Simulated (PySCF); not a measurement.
Constitutional and geometric isomers with formula C5H10. Isolated molecules, 0 K electronic values unless said otherwise. One relaxed conformer stands for each flexible species; it need not be the lowest. Strings in code marks are SMILES.

Computed with PySCF with PBE0-D3(BJ)/def2-TZVP. 

| species | HOMO–LUMO gap (eV) | HOMO (eV) |
|---|---|---|
| `C1C(C)(C1)C` | 8.89 | -7.60 |
| `C1CC(C1)C` | 9.64 | -8.32 |
| `CC=C(C)C` | 7.46 | -6.60 |
| `C/C=C/CC` (C–C–C–C torsion 119°) | 7.57 | -6.91 |
| `C=CC(C)C` (C–C–C–C torsion 118°) | 7.81 | -7.38 |
| `C1CCCC1` | 9.83 | -8.69 |
| `C[C@@H]1C[C@@H]1C` | 8.97 | -7.60 |
| `C[C@@H]1C[C@H]1C` | 9.14 | -7.61 |
